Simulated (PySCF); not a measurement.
# AcB at UHF

Computed with UHF; basis Ac ANO-RCC-VDZP, B ANO-RCC-VDZP; spin-free X2C with a Gaussian nucleus; PySCF 2.14.

```
state                                           : quintet, about 0.1 electrons in the 5f shell (Mulliken)
bond length                                     : 2.484 Å
harmonic wavenumber                             : 519 cm⁻¹
force constant                                  : 1.67 mdyn/Å
rotational constant Be                          : 0.2603 cm⁻¹
anharmonicity ωexe                              : 2.48 cm⁻¹
vibration–rotation constant αe                  : 0.00137 cm⁻¹
bond order (Mayer)                              : 1.97
dipole moment (positive dipole means Ac(−)B(+)) : -7.24 D
```

These are scalar-relativistic numbers at best; spin–orbit coupling would shift them, the dissociation energy most. Hartree–Fock leaves out correlation, which carries a large part of most bond energies and some tenths to 1 eV of ionisation energies. With d or f electrons several states lie close, and the lowest PBE0 determinant need not be the measured ground state.
